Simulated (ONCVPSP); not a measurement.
# Building the ONCV potential for lawrencium (Lr) (Wu-Cohen, fully relativistic).

```
Element                 : lawrencium
Generator               : ONCVPSP 4.0.1
Type                    : optimised norm-conserving Vanderbilt (ONCV)
Functional              : Wu-Cohen
Relativity              : fully relativistic
Frozen core             : [Xe] 4f14 5d10 5f14
Valence charge          : 11
Reference configuration : 6s2 6p6 6d1 7s2
Partial waves           : 6s+7s: rc 1.70 bohr, ncon 3, nbas 7, qcut 7 1/bohr, 2 projectors; 6p: rc 2.50 bohr, ncon 4, nbas 8, qcut 6.9 1/bohr, 2 projectors, debl 1.4 Ha; 6d: rc 3.95 bohr, ncon 4, nbas 9, qcut 3.6 1/bohr, 1 projector
Local potential         : polynomial inside 1.15 bohr (lpopt 4, dvloc0 3 Ha)
Core correction         : none
```

Open shells are filled in proportion to 2j + 1.

* Cutoffs needed: 18 Ha and 21 Ha (the cutoffs (Ha) at which the residual kinetic energy of the hardest occupied pseudo-wave falls to 1 and 0.1 mHa per electron)
* Ghost test: no bound ghost flagged; GHOST(+) flagged for d5/2 at 116.5 eV, s at 131.9 eV, d3/2 at 142.3 eV, p3/2 at 143.5 eV
* Configuration tests: 2 of 4 tests not solved or not reliable

The ONCVPSP run behind this took 9.5 s on one thread (processor not recorded).
